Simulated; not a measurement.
The neptunium ion Np+, 92 electrons, occupied as [Hg] 5f4 6p5.75 6d1 7s1 6f0.25 (fractional occupations, a model configuration).

Method: scalar-relativistic Kohn-Sham, PBE, spin-unpolarised, spherical densities, finite nucleus; Fermi nuclear charge, rms radius 5.7436 fm; computed with a radial shooting solver on a logarithmic mesh with Libxc functionals.

Energy parts (hartree):
| part | energy |
|---|---|
| total | -28747.7782 |
| kinetic | 33914.9957 |
| electron-nucleus | -72836.1512 |
| Hartree | 10654.0514 |
| exchange-correlation | -480.6742 |

Orbitals (lengths in bohr, moments of r in powers of bohr):
| orbital | occ. | eigenvalue (hartree) | <r> | <r^4> | <r^2> |
|---|---|---|---|---|---|
| 1s | 2 | -4374.383 | 0.01344 | 1.850e-07 | 0.0002540 |
| 2s | 2 | -821.6795 | 0.05640 | 0.00002520 | 0.003789 |
| 2p | 6 | -680.6387 | 0.05269 | 0.00002316 | 0.003405 |
| 3s | 2 | -208.4791 | 0.1455 | 0.0008881 | 0.02426 |
| 3p | 6 | -169.4065 | 0.1500 | 0.001067 | 0.02611 |
| 3d | 10 | -135.9464 | 0.1365 | 0.0008247 | 0.02176 |
| 4s | 2 | -53.72975 | 0.3148 | 0.01785 | 0.1118 |
| 4p | 6 | -40.96362 | 0.3394 | 0.02489 | 0.1307 |
| 4d | 10 | -28.26892 | 0.3520 | 0.03119 | 0.1425 |
| 4f | 14 | -14.88492 | 0.3473 | 0.03536 | 0.1411 |
| 5s | 2 | -12.25857 | 0.6531 | 0.3178 | 0.4765 |
| 5p | 6 | -8.28868 | 0.7354 | 0.5250 | 0.6067 |
| 5d | 10 | -4.14651 | 0.8614 | 1.071 | 0.8423 |
| 5f | 4 | -0.45238 | 1.379 | 12.22 | 2.346 |
| 6s | 2 | -2.12872 | 1.435 | 7.568 | 2.299 |
| 6p | 5.75 | -1.17393 | 1.768 | 18.37 | 3.512 |
| 6d | 1 | -0.33861 | 2.811 | 144.0 | 9.164 |
| 6f | 0.25 | -0.06546 | 10.54 | 23520 | 125.0 |
| 7s | 1 | -0.38377 | 3.614 | 313.3 | 14.61 |
| 7p | 0 | -0.22449 | 4.853 | 1047 | 26.44 |
| 7d | 0 | -0.09940 | 8.721 | 10750 | 85.55 |

The highest occupied level is 6f at -1.781 eV. The configuration is held as typed, so some empty levels lie below it. The electron density at the nucleus is 7.466e+06 e/bohr^3 (large components only).

Time and hardware: the calculation behind this took 0.13 s on one thread (processor not recorded).
